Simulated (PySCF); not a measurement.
## Nonlinear optical response: `CB(C)c1ncccn1`, C$_{6}$H$_{9}$BN$_{2}$

Geometry (Å), atoms numbered from 1 in this order:
```xyz
18

C    -1.9949   -1.2341    0.8235
B    -1.3042   -0.1260   -0.0466
C    -2.1112    0.8382   -0.9849
C     0.2659    0.0268    0.0101
N     1.0121   -1.0820   -0.0354
C     2.3243   -0.9521    0.0091
C     2.9451    0.2836    0.1291
C     2.0935    1.3785    0.1799
N     0.7814    1.2572    0.1078
H    -2.9799   -0.9474    1.1848
H    -2.1446   -2.1036    0.1817
H    -1.3985   -1.5724    1.6664
H    -3.1691    0.6037   -1.0663
H    -2.0207    1.8497   -0.5891
H    -1.6920    0.8836   -1.9883
H     2.8944   -1.8729   -0.0457
H     4.0174    0.3852    0.1783
H     2.4720    2.3903    0.2739
```

Theory: quadratic response LC-wPBE/def2-SVPD first hyperpolarisability, Taylor convention, gas phase (PySCF). Geometry: GFN2-xTB.

Problem. Give β for the processes computed.

Solution. In au, Taylor convention; the vector part is βᵢ = ⅓ Σⱼ (βᵢⱼⱼ + βⱼᵢⱼ + βⱼⱼᵢ); β∥ is 3/5 of the vector part along the dipole, the dipole points from − to +:
| process | λ (nm) | β vector norm | β∥ | β HRS | depolarisation ratio |
| --- | --- | --- | --- | --- | --- |
| static β(0;0,0) | ∞ | 39.3 | 23.6 | 24.0 | 2.42 |
| second harmonic β(−2ω;ω,ω) | 1907 | 42.7 | 25.6 | 25.8 | 2.44 |
| Pockels β(−ω;ω,0) | 1907 | 40.4 | 24.2 | – | – |
| second harmonic β(−2ω;ω,ω) | 1064 | 51.5 | 30.9 | 30.4 | 2.48 |
| Pockels β(−ω;ω,0) | 1064 | 43.0 | 25.8 | – | – |

Problem. Which lowest excitations, dipole and polarisabilities go with it?

Solution. S1 4.47 eV (f = 0.000); S2 4.57 eV (f = 0.005); S3 5.33 eV (f = 0.007); dipole 1.85 D; isotropic α 92.0 au static, 92.3 au at 1907 nm, 92.9 au at 1064 nm, 93.1 au at 953.5 nm, 95.8 au at 532 nm.

Cost: the PySCF run behind this (18 atoms in its input) took 80 s of wall time on one thread of Arm Neoverse V1, with a peak memory of 1.1 GiB. The host was shared with other jobs.
